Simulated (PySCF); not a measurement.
H₂N, charge -1, singlet, geometry from GFN2-xTB (a state made from the parent by changing its charge). Base run: HF/def2-SVP (PySCF).

The PySCF input:
```python
from pyscf import gto, scf, solvent

mol = gto.M(
    atom='''
N     0.00623569    0.14507572    0.03280017
H    -0.83228303   -0.47085954   -0.12395684
H     0.78863321   -0.54467052   -0.10564435
''',
    basis='def2-svp',
    charge=-1,
    verbose=4,
)

mf = scf.RHF(mol)
mf.kernel()
mf.analyze()
```

The base run was repeated with changes; each row names its change, and settings that it needs were set with it.

```tsv
change	ΔE vs base (kJ/mol)	HOMO-LUMO gap (eV)
base	0.00	12.53
model = SS(V)PE; solvent = dichloromethane	-320.0	13.42
model = IEF-PCM; solvent = dichloromethane; lebedev_order = 41	-326.3	13.41
model = IEF-PCM; solvent = dichloromethane; vdw_scale = 1.1	-351.1	13.74
model = IEF-PCM; solvent = dichloromethane; r_probe = 0.5	-258.6	12.83
model = IEF-PCM; solvent = chloroform	-288.1	13.29
model = COSMO; solvent = dichloromethane	-309.6	13.38
model = IEF-PCM; solvent = dichloromethane; lebedev_order = 11	-324.0	13.42
model = IEF-PCM; solvent = tetrahydrofuran	-317.5	13.38
model = IEF-PCM; solvent = dichloromethane; vdw_scale = 1.4	-282.4	12.98
model = IEF-PCM; solvent = dichloromethane; vdw_scale = 1.0	-375.8	14.14
model = C-PCM; solvent = dichloromethane	-327.2	13.44
```

The base is the gas phase, so ΔE is the electrostatic part of solvation at a fixed geometry, without cavity and dispersion terms.

The gas-phase anion may not be bound at this level, which the solvent then changes.
